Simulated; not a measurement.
All-electron atom: Se I in [Ar] 3d10 4s2 4p4.

Method: scalar-relativistic Kohn-Sham, LDA (Slater exchange, VWN5 correlation), spin-polarised, spherical densities, finite nucleus; open shells are filled with parallel spins first; Fermi nuclear charge, rms radius 4.14 fm; computed with a radial shooting solver on a logarithmic mesh with Libxc functionals.

Energy parts (eV):
part                       energy
total                  -66036.841
kinetic                 67360.589
electron-nucleus      -159291.331
Hartree                 28196.589
exchange-correlation    -2302.688

Orbitals (lengths in bohr, moments of r in powers of bohr; r(90%) holds 90 % of the orbital's charge):
| orbital | occ. | eigenvalue (eV) | <r^4> | r(90%) | <1/r> |
|---|---|---|---|---|---|
| 1s up | 1 | -12483.38 | 0.00001771 | 0.0789 | 34.51 |
| 1s down | 1 | -12483.27 | 0.00001771 | 0.0789 | 34.51 |
| 2s up | 1 | -1604.595 | 0.003567 | 0.303 | 7.619 |
| 2s down | 1 | -1604.529 | 0.003567 | 0.303 | 7.619 |
| 2p up | 3 | -1412.843 | 0.002589 | 0.280 | 7.470 |
| 2p down | 3 | -1412.746 | 0.002589 | 0.280 | 7.470 |
| 3s up | 1 | -212.6190 | 0.2328 | 0.859 | 2.485 |
| 3s down | 1 | -212.4787 | 0.2321 | 0.858 | 2.486 |
| 3p up | 3 | -152.6703 | 0.2876 | 0.905 | 2.335 |
| 3p down | 3 | -152.5090 | 0.2861 | 0.904 | 2.336 |
| 3d up | 5 | -53.3869 | 0.5696 | 1.05 | 2.029 |
| 3d down | 5 | -53.1606 | 0.5556 | 1.05 | 2.033 |
| 4s up | 1 | -18.0401 | 22.19 | 2.68 | 0.7421 |
| 4s down | 1 | -16.6621 | 22.86 | 2.69 | 0.7431 |
| 4p up | 3 | -7.1823 | 67.87 | 3.53 | 0.5806 |
| 4p down | 1 | -5.8928 | 80.85 | 3.67 | 0.5694 |

The highest occupied level is 4p down at -5.893 eV. The density falls to 0.001 e/bohr^3 at r = 4.27 bohr. Spin moment in Bohr magnetons: 2.

Timing: the run behind this took 0.16 s of wall time on one thread (processor not recorded).
